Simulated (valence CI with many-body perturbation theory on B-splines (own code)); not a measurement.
The numbers below are computed, except where a source is named.
Sg⁸³⁺: what the settings do

Method: valence CI with perturbative core correlation (CI+MBPT): five valence electrons over a frozen Dirac-Fock core [Ar], radial functions for each j: 6 s, 6 p, 5 d, 5 f, 1 g, with the one-electron correlation potential Σ1 (screened to all orders), the two-electron term Σ2, the three-electron term Σ3, Breit, model QED; selected single and double excitations, second order for the rest, scaled by the run's own slope (own B-spline code, finite nucleus).

The last digits are not significant, and no measured levels were compared; by estimate large intervals hold to a few tenths of a per cent, small ones and those within an open d or f shell to about a per cent. The list stops below the first excitations out of the core. Only levels of the ground parity were solved; by the run's estimate the other parity begins above the list, which can be wrong where configurations are misplaced.

The reference run has the lowest level (3d3/2^4 3d5/2) J=5/2 and an ionisation energy of 11709.2 eV. Its largest variational space holds 9994 state functions.

Levels are named by their leading jj configuration (3d3/2^4 stands for four electrons in 3d with j = 3/2), which in mixed levels can hold well under half, so a name can repeat and another be missing. Letters in brackets count levels of one name in rising energy.

Changed runs:
A. orbitals per symmetry with explicit Σ2 and valence Breit (the others get mean screening factors) 5 → 4
B. shift of the energy in Σ1 (hartree) 0 → 43.022; scale of Σ1 1 → 0; scale of Σ2 1 → 0; three-electron term on → off
C. Davidson tolerance 2e-05 → 0.001
D. closed core [Ar] → [Ar] 3d1 (bad on purpose)

Excitation energies of the reference run in cm⁻¹, and shifts in cm⁻¹:

| Level | Reference | A | B | C |
| --- | --- | --- | --- | --- |
| (3d3/2^3 3d5/2^2) J=5/2 [a] | 2951120 | -50 | -19465 | 0 |
| (3d3/2^3 3d5/2^2) J=11/2 | 3065210 | -137 | -18468 | 0 |
| (3d3/2^3 3d5/2^2) J=7/2 [a] | 3075170 | -69 | -17509 | 0 |
| (3d3/2^3 3d5/2^2) J=3/2 | 3119150 | -69 | -14749 | 0 |
| (3d3/2^3 3d5/2^2) J=9/2 | 3160820 | -81 | -16913 | 0 |
| (3d3/2^3 3d5/2^2) J=5/2 [b] | 3226770 | -50 | -14399 | 0 |
| (3d3/2^3 3d5/2^2) J=7/2 [b] | 3275260 | -35 | -13225 | 0 |
| Ionisation energy (eV) | 11709.2 | +0.0011 | -13.7 | 0 |

No effect on these energies: C.

Run D: It gave no result: the perturbation theory needs a core of closed shells. The program said: "the core must hold closed shells only".

Time and hardware: 4 of the runs behind this took 17 to 19 s of wall time each, on one thread of Arm Neoverse V1. The hosts were shared with other jobs.
